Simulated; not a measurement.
Values are calculated unless marked as measured or tabulated.
Species: the neodymium ion Nd13+. Configuration: [Kr] 4d(3/2: 3, 5/2: 6) 5s2 (not the ground configuration). Level of theory: Dirac Kohn-Sham, relativistic LDA (MacDonald-Vosko exchange, VWN5 correlation), spin-unpolarised, spherical densities, finite nucleus; Fermi nuclear charge, rms radius 4.9123 fm (a radial shooting solver on a logarithmic mesh with Libxc functionals).

Normalised radial functions P(r) = r R(r) (large component), r in bohr:

```
   r/bohr * 4p1/2, o 4p3/2 (the largest magnitude, 1.42, reaches the edge; | marks zero, & curves that meet)
 0.001429                             &
  0.00186                             &
 0.002422                             &
 0.003179                             &
  0.00414                             o*
  0.00539                             |&
 0.007019                             |o*
 0.009213                             | &
    0.012                             | o*
  0.01562                             |   o*
   0.0205                             |    o*
   0.0267                             |      o*
  0.03477                             |        o*
  0.04563                             |          &
  0.05942                             |         *o
  0.07737                             |      *o
   0.1007                             *o
   0.1322                   * o       |
   0.1722             *o              |
   0.2242              o*             |
   0.2943                        o  * |
   0.3832                             |           o  *
    0.499                             |                        o *
    0.655                             |                          &
   0.8529                             |                *o
    1.111                             |      *o
    1.446                             | &
    1.898                             &
    2.472                             &
    3.218                             &
```

4p1/2: eigenvalue -490.80 eV, 2 radial nodes at r = 0.0992, 0.305 bohr, <r> = 0.606 bohr, 90 % of the charge inside 0.877 bohr. 4p3/2: eigenvalue -466.63 eV, 2 radial nodes at r = 0.106, 0.319 bohr, <r> = 0.631 bohr, 90 % of the charge inside 0.912 bohr.

Run time: the calculation behind this took 0.08 s on one thread (processor not recorded).
